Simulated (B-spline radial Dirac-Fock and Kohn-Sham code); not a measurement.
## Magnetic form factor of the 4d shell of Bh⁶³⁺

System: the Bh⁶³⁺ ion, configuration [Kr] 4d8 (predicted ground configuration).

The computed values come from a radial finite-basis atomic code: Dirac-Fock orbitals of the configuration average with a finite nucleus. ⟨j_K⟩ is the integral of the 4d radial density with the spherical Bessel function j_K(4πsr), s = sin θ/λ.

```csv
s (Å⁻¹),⟨j0⟩,⟨j2⟩,⟨j4⟩
0,1.0000,0.0000,0.0000
0.05,0.9986,0.0005,0.0000
0.1,0.9946,0.0022,0.0000
0.15,0.9878,0.0049,0.0000
0.2,0.9784,0.0086,0.0000
0.25,0.9665,0.0133,0.0001
0.3,0.9521,0.0190,0.0001
0.35,0.9353,0.0256,0.0002
0.4,0.9162,0.0330,0.0004
0.45,0.8950,0.0411,0.0006
0.5,0.8718,0.0500,0.0010
0.6,0.8201,0.0693,0.0019
0.7,0.7625,0.0902,0.0034
0.8,0.7003,0.1120,0.0056
0.9,0.6351,0.1338,0.0086
1,0.5685,0.1549,0.0125
1.1,0.5018,0.1745,0.0172
1.2,0.4363,0.1921,0.0229
1.4,0.3139,0.2191,0.0368
1.6,0.2086,0.2334,0.0533
```

Radial moments of the shell: ⟨r²⟩ = 0.07381, ⟨r⁴⟩ = 0.007967, ⟨r⁶⟩ = 0.001124 in powers of bohr.
